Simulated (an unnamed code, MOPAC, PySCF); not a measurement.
[Pt(mnt)2], neutral singlet in the gas phase. The multiplicity was assumed; other spin states weren't computed. In the def2 sets core potentials replace the inner electrons of Pt.

Cartesian coordinates (Å):
```xyz
17

Pt    -0.0001     0.0002     0.0011
N      5.6365     0.5385     0.4365
C      4.4823     0.6466     0.3065
C      3.0734     0.7541     0.1526
S      2.1600    -0.6832     0.3319
C      2.4624     1.9891    -0.1341
S      0.7663     2.1337    -0.3206
C      3.2312     3.1754    -0.2821
N      3.8451     4.1594    -0.4074
N     -5.6371    -0.5373    -0.4302
C     -4.4828    -0.6458    -0.3023
C     -3.0737    -0.7537    -0.1504
S     -2.1605     0.6841    -0.3274
C     -2.4623    -1.9894     0.1328
S     -0.7662    -2.1339     0.3197
C     -3.2306    -3.1766     0.2763
N     -3.8439    -4.1614     0.3972
```
Charge 0, spin multiplicity 1.

All levels are single points at this geometry (r2SCAN-D4/def2-SVP); Pople sets use spherical d functions. Orbital energies aren't observables, and empty levels follow the basis.

PM6 in MOPAC gives HOMO (eV) = -9.58.

Q: Estimate the HOMO (eV) from each of these levels: B3LYP-D3(BJ)/def2-SVPD in the unnamed code; PBE0-D3(BJ)/def2-SVPD in the unnamed code; r2SCAN-D4/def2-SVPD in the unnamed code; PBE/6-31G* (LANL2DZ on Pt) in PySCF; HF/6-31G* (LANL2DZ on Pt) in PySCF.

A: 
```tsv
level	HOMO (eV)
B3LYP-D3(BJ)/def2-SVPD in the unnamed code	-7.81
PBE0-D3(BJ)/def2-SVPD in the unnamed code	-7.99
r2SCAN-D4/def2-SVPD in the unnamed code	-7.46
PBE/6-31G* (LANL2DZ on Pt) in PySCF	-7.03
HF/6-31G* (LANL2DZ on Pt) in PySCF	-8.99
```
